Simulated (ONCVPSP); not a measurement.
## An odd input for ONCVPSP 4.0.1 (plutonium (Pu))

Command:

```bash
oncvpsp.x < Pu.dat > Pu.out
```

Input:

```
# ATOM AND REFERENCE CONFIGURATION
# atsym  z   nc   nv     iexc    psfile
  Pu 94.00   13    4  -116133      upf
#
#   n    l    f
    1    0    2.00
    2    0    2.00
    2    1    6.00
    3    0    2.00
    3    1    6.00
    3    2   10.00
    4    0    2.00
    4    1    6.00
    4    2   10.00
    4    3   14.00
    5    0    2.00
    5    1    6.00
    5    2   10.00
    5    3    6.00
    6    0    2.00
    6    1    6.00
    7    0    2.00
#
# PSEUDOPOTENTIAL AND OPTIMIZATION
# lmax
    3
#
#   l,   rc,      ep,       ncon, nbas, qcut
    0    2.30    0.00    5    9    5.90
    1    1.65    0.00    4    7    5.00
    2    2.30    0.04    4    8    4.20
    3    1.80    0.00    4    8    8.40
#
# LOCAL POTENTIAL
# lloc, lpopt,  rc(5),   dvloc0
    0    1    1.35    2.00
#
# VANDERBILT-KLEINMAN-BYLANDER PROJECTORs
# l, nproj, debl
    0    3    3.40
    1    2    3.60
    2    1    1.80
    3    3    3.40
#
# MODEL CORE CHARGE
# icmod, fcfact, rcfact
    3    5.25    1.35
#
# LOG DERIVATIVE ANALYSIS
# epsh1, epsh2, depsh
   -3.00    5.00    0.02
#
# OUTPUT GRID
# rlmax, drl
    6.00    0.01
#
# TEST CONFIGURATIONS
# ncnf
    4
# nvcnf
#   n    l    f
    4
    5    3    6.00
    6    0    2.00
    6    1    6.00
    7    0    1.00
#
    4
    5    3    6.00
    6    0    2.00
    6    1    6.00
    7    0    0.00
#
    4
    5    3    5.00
    6    0    2.00
    6    1    6.00
    7    0    0.00
#
    4
    5    3    7.00
    6    0    2.00
    6    1    6.00
    7    0    0.00
#
```

This is an input that runs to its end, with one change: lloc set to 0. The unchanged file is no sound one. Note: no bound ghost flagged; GHOST(+) flagged for s at 115.3 eV, p at 181.6 eV.

Q: How does the run end?

A: The program refuses the input: "test_data: rc < rc(lloc) for l = 1. Not allowed.".

```
ONCVPSP  (Optimized Norm-Conservinng Vanderbilt PSeudopotential)
scalar-relativistic version 4.0.1

test_data: rc < rc(lloc) for l = 1.  Not allowed.
test_data: rc < rc(lloc) for l = 3.  Not allowed.
ERROR: test_data found   2 ERROR; stopping
```
